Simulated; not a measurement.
Results of a calculation; reference values are marked as such.
Species: Rb V. Configuration: [Ar] 3d9 4s2 4p3 4d1 (not the ground configuration). Code: a radial shooting solver on a logarithmic mesh with Libxc functionals. Model: scalar-relativistic Kohn-Sham, RPBE, spin-polarised, spherical densities, finite nucleus; open shells are filled with parallel spins first (spin-orbit coupling, left out, can overturn this in heavy ions); Fermi nuclear charge, rms radius 4.2036 fm.

Local quantities along the radius. ELF = 1/(1 + alpha^2) is the electron localisation function; alpha = (tau - tau_W)/tau_unif compares the Pauli kinetic energy density with that of the uniform gas (summed over spins); -r V(r) is the screened charge that the Kohn-Sham potential of spin up presents (atomic units). tau is taken from the large components.

r (bohr)    ELF    alpha  -r V(r)
0.002666  1.000  0.02089    36.62
0.003472  1.000  0.02218    36.49
0.004557  0.999  0.02441    36.31
0.005981  0.999  0.02798    36.08
0.007788  0.999  0.03355    35.80
0.01022   0.998  0.04309    35.41
0.01331   0.996  0.05935    34.93
0.01747   0.992  0.09123    34.31
0.02275   0.976   0.1558    33.56
0.02986   0.913   0.3085    32.60
0.03889   0.701   0.6532    31.46
0.05104   0.382    1.271    30.04
0.067     0.310    1.491    28.39
0.08724   0.515   0.9697    26.58
0.1145    0.748   0.5804    24.46
0.1491    0.767   0.5506    22.15
0.1957    0.489    1.022    19.57
0.2548    0.254    1.715    16.94
0.3345    0.512   0.9768    14.34
0.4356    0.761   0.5607    11.89
0.5717    0.728   0.6114    9.675
0.7504    0.367    1.315    7.908
0.9771    0.232    1.821    6.697
1.283     0.679   0.6873    5.988
1.67      0.763   0.5567    5.388
2.192     0.438    1.133    4.815
2.854     0.074    3.542    4.540
3.747     0.005    14.22    4.487
4.879     0.000    79.58    4.207

On this mesh the ELF has minima near r = 0.058, 0.25, 0.85 bohr, which separate the shells, and maxima near 0.13 (0.78), 0.50 (0.78), 1.5 (0.78).

Timing: the calculation behind this took 0.18 s of wall time on one thread (processor not recorded).
